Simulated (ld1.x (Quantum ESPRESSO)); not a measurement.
# Transferability test, TM potential for Si (Z = 14)

```json
{
 "Element": "Si (Z = 14)",
 "Generator": "ld1.x (Quantum ESPRESSO) 7.5",
 "Type": "norm-conserving Troullier–Martins (Kleinman–Bylander form)",
 "Functional": "PBE",
 "Relativity": "scalar-relativistic",
 "Frozen core": "[He]",
 "Valence charge": "12",
 "Reference configuration": "2s2 2p6 3s2 3p1.75 (charge +0.25)",
 "Partial waves": "2s (bound): rc 0.75 bohr; 2p (bound): rc 0.90 bohr; 3d channel at 0.3 Ry: rc 0.75 bohr",
 "Local potential": "the d channel",
 "Core correction": "a·sin(br)/r model core, default radius (core density twice the valence density)"
}
```

Occupied shells without a wave of their own: 3p, 3s. They enter only through the test configuration that unscreens the potential, and ld1.x also counts them in the model core charge.

Energies are relative to the spin-unpolarised reference configuration 2s2 2p6 3s2 3p1.75; without spin polarisation the order of configurations can differ from experiment.

ld1.x takes every shell without a wave as core, so the model core holds the 3p, 3s electrons as well and exchange and correlation see them twice. This cancels in the reference configuration, but the file is broken for other ones, and its errors say nothing about a proper core correction.

```json
{"valence configuration": "2s2 2p6 3s2 3p2", "charge": "0", "ΔE all-electron (eV)": "-1.236", "error AE − PS (meV)": "-27"}
{"valence configuration": "2s2 2p6 3s2 3p1", "charge": "+1", "ΔE all-electron (eV)": "6.504", "error AE − PS (meV)": "+3.5"}
{"valence configuration": "2s2 2p6 3s2 3p0", "charge": "+2", "ΔE all-electron (eV)": "22.497", "error AE − PS (meV)": "-257"}
{"valence configuration": "2s2 2p5 3s2 3p2", "charge": "+1", "ΔE all-electron (eV)": "108.810", "error AE − PS (meV)": "+76"}
{"valence configuration": "2s2 2p6 3s1 3p3", "charge": "0", "ΔE all-electron (eV)": "5.578", "error AE − PS (meV)": "-284"}
{"valence configuration": "2s2 2p6 3s2 3p2.3", "charge": "-0.3", "ΔE all-electron (eV)": "-2.166", "error AE − PS (meV)": "-72"}
{"valence configuration": "2s1 2p6 3s2 3p2", "charge": "+1", "ΔE all-electron (eV)": "151.806", "error AE − PS (meV)": "-461"}
```

Levels in the configuration 2s2 2p6 3s2 3p1:

```json
{"level": "2s", "all-electron (eV)": "-149.002", "pseudo (eV)": "-149.028"}
{"level": "2p", "all-electron (eV)": "-105.076", "pseudo (eV)": "-105.090"}
{"level": "3s", "all-electron (eV)": "-19.034", "pseudo (eV)": "-19.349"}
{"level": "3p", "all-electron (eV)": "-11.656", "pseudo (eV)": "-11.745"}
```

Cost: the run behind this took 3.1 s (wall time) on one thread (processor not recorded).
